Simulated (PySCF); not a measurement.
A series of derivatives of C=CO[SiH2]O

Parent skeleton `[CH2:1]=[CH:2][O:3][SiH2:4][OH:5]`; one hydrogen on atom 2 is replaced by X. Hydrogens on one atom are averaged.

How the numbers were obtained: GFN2-xTB structure, shielding tensors at PBE0/pcSseg-1 (GIAO), in PySCF (equivalent nuclei averaged, isolated molecule, one computed conformer, non-relativistic).

δ = σ(ref) − σ, references computed at the same level: 13C, 29Si, 1H against TMS; H2O for 17O.

Q: Give δ (ppm) for X = CF3, COOH, OiPr, cPent, N-pyrrolidinyl, CH2SiH3, C2H5, N=CH2.

A: 
| X | SMILES | C1 | C2 | O3 | Si4 | O5 | H(C1) | H(Si4) |
| --- | --- | --- | --- | --- | --- | --- | --- | --- |
| CF3 | C=C(O[SiH2]O)C(F)(F)F | 97.1 | 154.5 | 122.3 | -31.1 | 25.5 | 4.86 | 5.18 |
| COOH | C=C(O[SiH2]O)C(=O)O | 114.1 | 151.6 | 140.4 | -41.9 | 65.4 | 5.90 | 4.80 |
| OiPr | C=C(O[SiH2]O)OC(C)C | 62.0 | 166.6 | 131.2 | -34.9 | 26.8 | 3.39 | 5.13 |
| cPent | C=C(O[SiH2]O)C1CCCC1 | 85.9 | 179.4 | 148.1 | -35.0 | 30.8 | 3.98 | 5.06 |
| N-pyrrolidinyl | C=C(O[SiH2]O)N1CCCC1 | 59.5 | 160.7 | 128.9 | -34.7 | 31.6 | 2.81 | 5.09 |
| CH2SiH3 | C=C(C[SiH3])O[SiH2]O | 91.6 | 166.0 | 154.7 | -41.0 | 50.5 | 4.39 | 4.82 |
| C2H5 | C=C(CC)O[SiH2]O | 92.8 | 169.6 | 147.8 | -40.4 | 50.1 | 4.43 | 4.85 |
| N=CH2 | C=NC(=C)O[SiH2]O | 80.4 | 169.1 | 129.5 | -34.3 | 27.6 | 4.01 | 5.16 |

Q: Which position responds most, and to which substituents?

A: C1: from 59.5 ppm with N-pyrrolidinyl to 114.1 ppm with COOH.

Experimental scales use liquid or dissolved standards, which lie at an offset from isolated H2O (liquid H2O: subtract about 36 ppm).

Timing: 8 timed runs behind this (PBE0/pcSseg-1 NMR shielding; inputs of 14 to 24 atoms) took 21 s to 3 min of wall time each (median 35 s), on one thread of Arm Neoverse V1 or Intel Xeon at 2.5 GHz. The hosts were shared with other jobs.
